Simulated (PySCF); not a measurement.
Isomers of C6H11N, one conformer each; single-point electronic energies without zero-point terms and without any empirical dispersion term.

Computed with PySCF at PBE0/pcSseg-1, non-relativistic, each on one gas-phase PBE0-D3(BJ)/def2-SVP geometry that isn't relaxed in the solvent. The solvent is an IEF-PCM continuum (Bondi radii, 1.10 Å for H, scaled by 1.2). Specific hydrogen bonds and non-electrostatic terms are outside this model.

```
         isomer  relative energy, gas (kcal/mol)  dipole (D)
 `C(=C)N1CCCC1`                              0.0        2.19
`N1(CC1)C1CCC1`                             29.0        1.11
```

**Question.** How do the relative energies look in acetone (ε = 20.49)?

**Answer.** 
| isomer | relative energy, solvent (kcal/mol) | E(solvent) − E(gas) (kcal/mol) | dipole in solvent (D) |
| --- | --- | --- | --- |
| `C(=C)N1CCCC1` | 0.0 | -3.2 | 2.93 |
| `N1(CC1)C1CCC1` | 29.3 | -3.0 | 1.65 |

The order is unchanged. Conformers: `[CH2:1]=[CH:2][N:3]1[CH2:4][CH2:5][CH2:6][CH2:7]1` with C1–C2–N3–C4 1°, C2–N3–C4–C5 172°, N3–C4–C5–C6 29°, C4–C5–C6–C7 -38°, C5–C6–C7–N3 32°; `[CH2:1]1[CH2:2][CH:3]([N:4]2[CH2:5][CH2:6]2)[CH2:7]1` with C2–C3–N4–C5 93°, C7–C1–C2–C3 -19°, C1–C2–C3–N4 139°, C3–N4–C5–C6 108°, C2–C3–C7–C1 -19°. `C(=C)N1CCCC1` gains most from the continuum, and it has the largest gas-phase dipole. The gains span 0.2 kcal/mol, the gas-phase energies 29.0 kcal/mol.

Cost: 4 timed runs behind this (PBE0/pcSseg-1 NMR shielding; inputs of 18 atoms) needed 18 to 36 s of wall time each, on one thread (processor not recorded).
